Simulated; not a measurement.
Values are calculated unless marked as measured or tabulated.
Question: The californium ion Cf49+, configuration [Kr] 4d10 4f3. Code: a radial shooting solver on a logarithmic mesh with Libxc functionals. Model: non-relativistic Kohn-Sham, LDA (Slater exchange, Perdew-Wang correlation), spin-unpolarised, spherical densities, point nucleus; relativity is left out, which matters for an element this heavy. Some entries of the table are withheld. Estimate them.

orbital  occ.  eigenvalue (Ry)  <r> (bohr)
1s          2        -8580.862     0.01543
2s          2        -1644.785         (1)
2p          6        -1600.218     0.05426
3s          2              (2)      0.1582
3p          6        -521.0957      0.1497
3d         10        -480.7832      0.1294
4s          2        -243.4981      0.3159
4p          6        -233.3333      0.3116
4d         10        -214.7758      0.2997
4f          3              (3)         (4)

Answer: 
(1) 2s <r> (bohr): 0.06441
(2) 3s eigenvalue (Ry): -542.7420
(3) 4f eigenvalue (Ry): -190.7185
(4) 4f <r> (bohr): 0.2719

Timing: the calculation behind this needed 0.09 s of wall time on one thread (processor not recorded).
